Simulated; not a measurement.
Species: Ta0.25+. Configuration: [Xe] 4f14 6s2 5d(up 2.75, down 0) (fractional occupations, a model configuration).

All-electron calculation, scalar-relativistic Kohn-Sham, PBEsol, spin-polarised, spherical densities, finite nucleus; Fermi nuclear charge, rms radius 5.3507 fm. Program: a radial shooting solver on a logarithmic mesh with Libxc functionals.

Energy parts (eV):
| part | energy |
|---|---|
| total | -424433.30 |
| kinetic | 466137.56 |
| electron-nucleus | -1048072.92 |
| Hartree | 165948.26 |
| exchange-correlation | -8446.20 |

Orbitals (lengths in bohr, moments of r in powers of bohr; <r^-3> diverges for s and p1/2; r(90%) holds 90 % of the orbital's charge):
| orbital | occ. | eigenvalue (eV) | r(90%) | <r> | <r^4> | <r^-3> |
|---|---|---|---|---|---|---|
| 1s up | 1 | -67323.46 | 0.0340 | 0.01867 | 6.213e-07 | - |
| 1s down | 1 | -67323.46 | 0.0340 | 0.01867 | 6.213e-07 | - |
| 2s up | 1 | -11569.65 | 0.122 | 0.07898 | 0.00009395 | - |
| 2s down | 1 | -11569.55 | 0.122 | 0.07898 | 0.00009395 | - |
| 2p up | 3 | -10142.97 | 0.115 | 0.07058 | 0.00007330 | 18730 |
| 2p down | 3 | -10142.89 | 0.115 | 0.07058 | 0.00007330 | 18730 |
| 3s up | 1 | -2651.746 | 0.300 | 0.2049 | 0.003469 | - |
| 3s down | 1 | -2651.723 | 0.300 | 0.2049 | 0.003469 | - |
| 3p up | 3 | -2227.228 | 0.306 | 0.2049 | 0.003717 | 4155 |
| 3p down | 3 | -2227.202 | 0.306 | 0.2049 | 0.003717 | 4155 |
| 3d up | 5 | -1730.916 | 0.288 | 0.1857 | 0.002877 | 537.3 |
| 3d down | 5 | -1730.859 | 0.288 | 0.1857 | 0.002877 | 537.3 |
| 4s up | 1 | -541.9229 | 0.659 | 0.4589 | 0.08216 | - |
| 4s down | 1 | -541.8504 | 0.659 | 0.4589 | 0.08215 | - |
| 4p up | 3 | -402.5970 | 0.709 | 0.4878 | 0.1095 | 960.0 |
| 4p down | 3 | -402.5284 | 0.709 | 0.4878 | 0.1095 | 959.9 |
| 4d up | 5 | -224.0909 | 0.785 | 0.5233 | 0.1636 | 105.7 |
| 4d down | 5 | -224.0049 | 0.785 | 0.5232 | 0.1633 | 105.7 |
| 4f up | 7 | -26.8616 | 1.08 | 0.6414 | 0.7047 | 17.23 |
| 4f down | 7 | -26.6272 | 1.07 | 0.6372 | 0.6688 | 17.33 |
| 5s up | 1 | -75.4791 | 1.59 | 1.102 | 2.770 | - |
| 5s down | 1 | -74.5208 | 1.58 | 1.097 | 2.709 | - |
| 5p up | 3 | -42.0447 | 1.90 | 1.297 | 5.693 | 131.6 |
| 5p down | 3 | -40.7224 | 1.89 | 1.288 | 5.545 | 134.5 |
| 5d up | 2.75 | -6.1894 | 3.44 | 2.148 | 63.60 | 5.743 |
| 5d down | 0 | -4.5563 | 3.69 | 2.248 | 87.42 | 5.556 |
| 6s up | 1 | -7.5529 | 4.62 | 3.144 | 196.5 | - |
| 6s down | 1 | -6.4055 | 4.89 | 3.299 | 245.9 | - |

The highest occupied level is 5d up at -6.189 eV. The spin density at the nucleus is 0.31 e/bohr^3 (1s -0.02, 2s -0.59, 3s 0.12, 4s 0.57, 5s -10.40, 6s 10.62). The electron density at the nucleus is 1.393e+06 e/bohr^3 (large components only). Spin moment in Bohr magnetons: 2.75. The density falls to 0.001 e/bohr^3 at r = 4.76 bohr.

Time and hardware: the calculation behind this needed 0.32 s of wall time on one thread (processor not recorded).
